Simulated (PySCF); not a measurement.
Cartesian coordinates in Å; atom numbers follow the order of the lines, from 1:
```xyz
11

Pd   -0.083   -0.005   -0.695
P     0.259   -0.025    1.703
H     0.717    1.135    2.385
H     1.184   -0.924    2.302
H    -0.816   -0.304    2.590
C     1.725    0.010   -1.499
O     2.754    0.027   -1.985
C    -1.106    1.643   -1.066
O    -1.706    2.583   -1.295
C    -1.110   -1.646   -1.086
O    -1.718   -2.580   -1.323
```

[PySCF 2.14: PBE0/pcSseg-1 (def2-TZVP on Pd) with gauge-including orbitals; structure optimised with PBE0-D3(BJ)/def2-SVP; scalar relativity only through the core potential; isolated molecule; a single conformation; averaged over atoms made equivalent by symmetry, fast rotation or ring inversion]

Shifts are taken against calculated references (same method and geometry level): TMS for 13C (σref 184.41), 1H (σref 31.27); H3PO4 for 31P (σref 310.13); H2O for 17O (σref 334.56).

| atoms | nucleus | count | δ (ppm) |
| --- | --- | --- | --- |
| O7/O9/O11 | 17O | 3 | 420.9 |
| P2 | 31P | 1 | ? |
| H3/H4/H5 | 1H | 3 | 3.14 |
| C6/C8/C10 | 13C | 3 | ? |

Fill in the missing shifts.

## Answers


- C6/C8/C10: 203.6 ppm, carbon bonded to O, Pd
- P2: -231.7 ppm, phosphorus bonded to Pd, 3 H

Pd is described by an effective core potential, so it has no shielding of its own here; spin–orbit effects on the atoms bonded to it, which can be large, are absent, and the values of these neighbours are rough. Shifts are as computed, not scaled to solution data. Of 1309 compounds with measured shifts, 239 miss one by over three times the rms of a fit or turn the order of signals round; such compounds aren't used in these exercises. Unscaled 17O shifts of doubly bonded oxygen tend to come out too high, by tens of ppm or more. Experimental scales use liquid or dissolved standards, which lie at an offset from isolated H2O (liquid H2O: subtract about 36 ppm) and H3PO4.

Cost: the PBE0/pcSseg-1 Pd:def2-TZVP NMR shielding run behind this (11 atoms in its input) took 95 s of wall time on one thread of Intel Xeon at 2.5 GHz, with a peak memory of 1.1 GiB. The host was shared, so the time is rough.
